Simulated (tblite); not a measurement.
Record of a relaxation.

Species: C6H5AsBN.
Bonds: C1–C2, C2–C3 (triple), C3–C4, C4–C5 (triple), C5–B6, B6–As7, B6–C8, C8–N9 (triple). Hydrogens: H10, H11, H12 on C1; H13, H14 on As7.

Computed with GFN2-xTB (tblite), gas phase: L-BFGS steps from a force-field or distance-geometry start until the largest atomic force falls under 0.01 eV/Å. 5 of its 121 geometries are shown.

Step 0: E = -590.1475 eV, largest atomic force 3.745 eV/Å
```
atom  x, y, z in Å  |  force x, y, z in eV/Å
C1      4.099   -0.591   -0.221   -1.090  -0.137  -0.207
C2      2.634   -0.441   -0.080    2.072  -0.199  -0.338
C3      1.451   -0.316    0.061   -3.711   0.425   0.273
C4      0.036   -0.170    0.199    3.413  -0.354  -0.226
C5     -1.162   -0.075    0.345   -2.333   0.120   0.589
B6     -2.705    0.057    0.487    2.480  -0.023  -1.317
As7    -3.639    1.822   -0.029   -2.524  -0.079   0.480
C8     -3.471   -1.260    0.420   -0.627  -0.567   0.213
N9     -4.060   -2.257    0.353    0.679   1.066   0.026
H10     4.485   -0.792    0.798    0.115   0.226  -0.728
H11     4.317   -1.441   -0.907   -0.158   0.429   0.615
H12     4.514    0.317   -0.699   -0.114  -0.401   0.577
H13    -3.410    2.125   -1.538    0.930  -0.045   0.784
H14    -3.090    3.021    0.788    0.869  -0.462  -0.742
```

Step 30: E = -591.3326 eV, largest atomic force 0.094 eV/Å
```
atom  x, y, z in Å  |  force x, y, z in eV/Å
C1      3.972   -0.586   -0.201    0.005   0.020   0.001
C2      2.557   -0.391   -0.029   -0.047   0.041  -0.066
C3      1.369   -0.175    0.075    0.055  -0.062  -0.018
C4      0.031   -0.035    0.169   -0.060  -0.032   0.041
C5     -1.189    0.030    0.239   -0.010  -0.005   0.011
B6     -2.666    0.072    0.267   -0.031  -0.013  -0.028
As7    -3.764    1.806    0.132    0.054  -0.054   0.015
C8     -3.423   -1.242    0.337    0.066   0.025   0.035
N9     -4.018   -2.223    0.427   -0.016   0.031  -0.032
H10     4.439   -0.779    0.767   -0.009   0.020  -0.061
H11     4.160   -1.438   -0.860   -0.042   0.051   0.067
H12     4.415    0.309   -0.644    0.031  -0.046   0.049
H13    -3.266    1.977   -1.282   -0.045  -0.005  -0.018
H14    -2.618    2.674    0.582    0.049   0.028   0.003
```

Step 60: E = -591.3997 eV, largest atomic force 0.113 eV/Å
```
atom  x, y, z in Å  |  force x, y, z in eV/Å
C1      4.018   -0.512   -0.180   -0.038  -0.011   0.019
C2      2.587   -0.449   -0.094   -0.010   0.029   0.019
C3      1.387   -0.347    0.023   -0.041   0.006   0.044
C4      0.053   -0.231    0.172    0.010  -0.027  -0.018
C5     -1.157   -0.126    0.313    0.017   0.003  -0.009
B6     -2.616    0.067    0.368   -0.009   0.109  -0.027
As7    -3.496    1.897    0.446    0.049   0.043  -0.069
C8     -3.541   -1.125    0.277   -0.033  -0.100  -0.012
N9     -4.274   -2.006    0.188   -0.042  -0.024   0.009
H10     4.417   -0.661    0.824    0.093  -0.006  -0.002
H11     4.332   -1.339   -0.815    0.008  -0.006  -0.014
H12     4.401    0.425   -0.582    0.078   0.004  -0.019
H13    -3.865    1.759   -1.010   -0.049   0.021   0.061
H14    -2.246    2.649    0.048   -0.032  -0.042   0.016
```

Step 90: E = -591.4264 eV, largest atomic force 0.062 eV/Å
```
atom  x, y, z in Å  |  force x, y, z in eV/Å
C1      4.062   -0.498   -0.160    0.004   0.001   0.016
C2      2.632   -0.442   -0.021    0.056  -0.007  -0.025
C3      1.428   -0.399    0.094   -0.042   0.024  -0.021
C4      0.085   -0.297    0.187    0.005   0.000  -0.009
C5     -1.131   -0.190    0.248    0.011   0.005   0.016
B6     -2.588    0.053    0.289    0.000   0.022   0.007
As7    -3.339    1.922    0.522    0.008  -0.004   0.014
C8     -3.580   -1.089    0.220   -0.025  -0.045  -0.018
N9     -4.382   -1.913    0.159    0.036   0.030   0.008
H10     4.519   -0.650    0.818    0.011  -0.010   0.017
H11     4.350   -1.322   -0.814   -0.020   0.007   0.005
H12     4.439    0.438   -0.579   -0.022  -0.018   0.001
H13    -4.229    1.810   -0.681   -0.015  -0.006  -0.005
H14    -2.265    2.575   -0.306   -0.005   0.001  -0.005
```

Step 120: E = -591.4341 eV, largest atomic force 0.004 eV/Å
```
atom  x, y, z in Å  |  force x, y, z in eV/Å
C1      4.091   -0.583   -0.131    0.001   0.000   0.000
C2      2.664   -0.432   -0.050   -0.001  -0.001   0.000
C3      1.462   -0.307    0.021    0.001   0.000   0.000
C4      0.122   -0.168    0.102    0.002   0.000   0.001
C5     -1.092   -0.049    0.180   -0.001  -0.001   0.001
B6     -2.558    0.129    0.262    0.001   0.000  -0.001
As7    -3.414    1.936    0.569   -0.003   0.002   0.001
C8     -3.471   -1.079    0.206    0.000  -0.001   0.000
N9     -4.210   -1.959    0.162    0.001  -0.001  -0.001
H10     4.498   -0.757    0.866    0.001   0.000   0.000
H11     4.345   -1.431   -0.767   -0.001  -0.001  -0.001
H12     4.545    0.320   -0.542   -0.001   0.001   0.000
H13    -4.460    1.734   -0.489   -0.001   0.000   0.000
H14    -2.522    2.646   -0.413    0.002   0.001  -0.001
```

Q: Summarise the path.

A: The energy falls by 29.67 kcal/mol from step 0 to step 120; nine tenths of that is first reached at step 20. It rises by more than 0.2 meV at step 66. The largest force goes from 3.745 to 0.004 eV/Å. Among the bonds C3–C4 changes most, from 1.430 to 1.349 Å; the atoms move by 0.603 Å rms after alignment.

The cost below is that of the whole relaxation. The run took 0.88 s wall on Arm Neoverse V1, one thread, shared host with 32 logical CPUs at a one-minute load of 15.
